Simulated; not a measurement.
Consider the redistribution: `[NH2][Hf]([F])([F])[Cl]` + `C[O][Y]([NH2])[O]C` → `[NH2][Hf]([NH2])([F])[F]` + `C[O][Y]([Cl])[O]C`.

Isolated molecules relaxed with PBE0-D4/def2-TZVP; ΔE leaves out vibrations. CCSD(T)/CBS adds triple-zeta CCSD(T) − MP2 to the extrapolated MP2 energy (def2 sets, frozen cores). def2 core potentials past Kr. For Hf, Y outer-core shells are correlated without core-valence functions, which leaves a few kJ/mol of doubt a bond. Each species was taken in one conformer, which may not be the lowest.

| species | MP2/def2-TZVPP energy (Eh) |
| --- | --- |
| `[NH2][Hf]([F])([F])[Cl]` | -763.13983 |
| `C[O][Y]([NH2])[O]C` | -324.03498 |
| `[NH2][Hf]([NH2])([F])[F]` | -359.25380 |
| `C[O][Y]([Cl])[O]C` | -727.93709 |

(1) Work out ΔE.

Largest T1 diagnostic among the species: 0.015.

Results:

(1) ΔE = (-359.25380) + (-727.93709) − (-763.13983) − (-324.03498) = -0.01608 Eh = -42.2 kJ/mol. CCSD(T)/CBS gives -45.1 kJ/mol.

From PBE to PBE0 (25 % exact exchange), in def2-TZVPP and without D4, ΔE moves by −4.5 kJ/mol. In def2-TZVPP, CCSD(T) changes the Hartree–Fock value by +11.5 kJ/mol (the triples alone add +2.2 kJ/mol) and MP2 changes it by +12.0 kJ/mol.

Wall times of runs on species here: PBE0-D4/def2-TZVP vibrational analysis (3 runs), 72 s to 5.2 min each. They ran on 2 to 4 threads of Arm Neoverse V2 (where recorded), plus one NVIDIA H100 GPU for one of the runs. Some shared hosts and GPUs; development build.
